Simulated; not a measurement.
Problem. Ionisation ladder of radon, from Rn XXIII to Rn XLIV. Each ion is in the ground configuration listed by NIST, and IE = E(next ion) - E(this ion). All-electron calculation, non-relativistic Kohn-Sham, LDA (Slater exchange, Perdew-Wang correlation), spin-unpolarised, spherical densities, point nucleus; relativity is left out, which matters for an element this heavy. Program: a radial shooting solver on a logarithmic mesh with Libxc functionals.

| species | configuration | IE, Delta-SCF (eV) | -e(HOMO) (eV) | HOMO | <r> HOMO (bohr) |
|---|---|---|---|---|---|
| Rn XXIII | [Kr] 4d10 4f14 5s2 5p2 | 583.48 | 569.31 | 5p | 0.800 |
| Rn XXIV | [Kr] 4d10 4f14 5s2 5p1 | 611.92 | 597.68 | 5p | 0.793 |
| Rn XXV | [Kr] 4d10 4f14 5s2 | 687.45 | 672.79 | 5s | 0.766 |
| Rn XXVI | [Kr] 4d10 4f14 5s1 | 716.61 | 702.09 | 5s | 0.760 |
| Rn XXVII | [Kr] 4d10 4f14 | ? | 889.88 | 4f | 0.382 |
| Rn XXVIII | [Kr] 4d10 4f13 | 972.78 | 944.83 | 4f | 0.377 |
| Rn XXIX | [Kr] 4d10 4f12 | 1029.4 | 1000.9 | 4f | 0.373 |
| Rn XXX | [Kr] 4d10 4f11 | 1087.2 | 1058.1 | 4f | 0.368 |
| Rn XXXI | [Kr] 4d10 4f10 | 1146.1 | 1116.5 | 4f | 0.364 |
| Rn XXXII | [Kr] 4d10 4f9 | 1206.1 | 1175.9 | 4f | 0.359 |
| Rn XXXIII | [Kr] 4d10 4f8 | 1267.2 | 1236.5 | 4f | 0.355 |
| Rn XXXIV | [Kr] 4d10 4f7 | 1329.3 | 1298.1 | 4f | 0.351 |
| Rn XXXV | [Kr] 4d10 4f6 | 1392.5 | 1360.7 | 4f | 0.347 |
| Rn XXXVI | [Kr] 4d10 4f5 | ? | 1424.4 | 4f | 0.344 |
| Rn XXXVII | [Kr] 4d10 4f4 | 1522.0 | 1489.2 | 4f | 0.340 |
| Rn XXXVIII | [Kr] 4d10 4f3 | 1588.3 | 1555.0 | 4f | 0.336 |
| Rn XXXIX | [Kr] 4d10 4f2 | 1655.6 | 1621.8 | 4f | 0.333 |
| Rn XL | [Kr] 4d10 4f1 | ? | 1689.6 | 4f | 0.330 |
| Rn XLI | [Kr] 4d10 | ? | 2013.2 | 4d | 0.356 |
| Rn XLII | [Kr] 4d9 | 2109.2 | 2077.0 | 4d | 0.353 |
| Rn XLIII | [Kr] 4d8 | 2173.9 | 2141.4 | 4d | 0.351 |
| Rn XLIV | [Kr] 4d7 | 2239.2 | 2206.4 | 4d | 0.349 |

Estimate the withheld Delta-SCF values.

Solution. Rn XXVII: 917.26 eV (NIST 850); Rn XXXVI: 1456.7 eV (NIST 1460); Rn XL: 1723.9 eV (NIST 1720); Rn XLI: 2045.0 eV (NIST 2033).

Beside tabulated values, note that spin-unpolarised runs miss the spin-polarisation part of the exchange energy of open shells.

Time and hardware: 23 timed runs behind this needed 0.07 to 0.1 s of wall time each (median 0.08 s), on one thread (processor not recorded).
